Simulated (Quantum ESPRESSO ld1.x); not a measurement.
The numbers below are computed, except where a source is named.
Ac2+, 87 electrons, occupied as [Hg] 6p5.5 7s1 7p0.5 (fractional occupations, a model configuration). Code: ld1.x of Quantum ESPRESSO 7.5. Model: scalar-relativistic Kohn-Sham, LDA (Slater exchange, VWN5 correlation), spin-polarised, spherical densities, point nucleus; open shells are filled with parallel spins first.

Normalised radial functions P(r) = r R(r), r in bohr:

r,7s up,6d down
0.00238,0.0415,0.0001
0.003846,0.0499,0.0002
0.006216,0.0520,0.0008
0.01013,0.0383,0.0030
0.01636,-0.0004,0.0098
0.02645,-0.0562,0.0288
0.04274,-0.0763,0.0717
0.06907,0.0101,0.1314
0.1116,0.1116,0.1267
0.1804,-0.0270,-0.0524
0.2915,-0.1420,-0.2058
0.4711,0.1648,0.0617
0.7614,0.0646,0.3290
1.24,-0.3485,-0.0895
2.004,0.1229,-0.6324
3.239,0.6393,-0.5570
5.235,0.3226,-0.1765
8.46,0.0292,-0.0140
13.67,0.0002,-0.0001

7s up: eigenvalue -16.421 eV, 6 radial nodes at r = 0.0163, 0.0666, 0.171, 0.377, 0.809, 1.86 bohr, <r> = 3.59 bohr, 90 % of the charge inside 5.05 bohr. 6d down (empty): eigenvalue -15.516 eV, 3 radial nodes at r = 0.162, 0.439, 1.16 bohr, <r> = 2.79 bohr, 90 % of the charge inside 4.12 bohr.

The run behind this took 1.4 s of wall time on one thread (processor not recorded).
